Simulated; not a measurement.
Starting geometry of a relaxation: Al(Me)2(OH2), start shape: trigonal planar.

```xyz
12

Al     0.1794     0.0358     0.0077
C     -0.8436    -1.7360     0.0077
H     -1.4930    -1.8657     0.8840
H     -0.1248    -2.5635     0.0512
H     -1.4692    -1.9290    -0.8733
C     -0.8473     1.8140     0.0077
H     -1.7903     1.8119    -0.5563
H     -0.2514     2.6487    -0.3857
H     -1.1153     2.1024     1.0290
O      2.2566     0.0358     0.0077
H      2.8412    -0.3167     0.6858
H      2.6576    -0.0378    -0.8655
```
Charge 0, spin multiplicity 2.

Task: What does the optimisation end at, by PBE0/def2-TZVP, unrestricted?

Result: After 25 energy evaluations the energy has fallen by 110.5 kJ/mol and the intended bonds are there, in a shape that is pyramidal, angles summing to 315°. The end point (C1): minimum.

Final geometry:
Distances (Å): Al1–C2 1.983, Al1–C6 1.976, Al1–O10 2.079, C2–H3 1.098, C2–H4 1.095, C2–H5 1.095, C6–H7 1.095, C6–H8 1.094, C6–H9 1.096, O10–H11 0.965, O10–H12 0.965; angles (°): C2–Al1–C6 118.4, C2–Al1–O10 95.4, C6–Al1–O10 101.0, Al1–C2–H3 111.3, Al1–C2–H4 113.9, Al1–C2–H5 110.3, H3–C2–H4 108.0, H3–C2–H5 106.6, H4–C2–H5 106.3, Al1–C6–H7 110.5, Al1–C6–H8 113.1, Al1–C6–H9 110.9, H7–C6–H8 106.9, H7–C6–H9 107.4, H8–C6–H9 107.9, Al1–O10–H11 109.6, Al1–O10–H12 110.9, H11–O10–H12 107.0.

At the end point <S²> = 0.75. Bonds are judged by distance (1.2 times the sum of covalent radii, 1.32 for bridging hydrogen, 1.5 where pieces are held stiffly; atoms across a flat four-ring of two O, N, S or halogen bridges, and doubly bridged s-block atoms, are not joined).
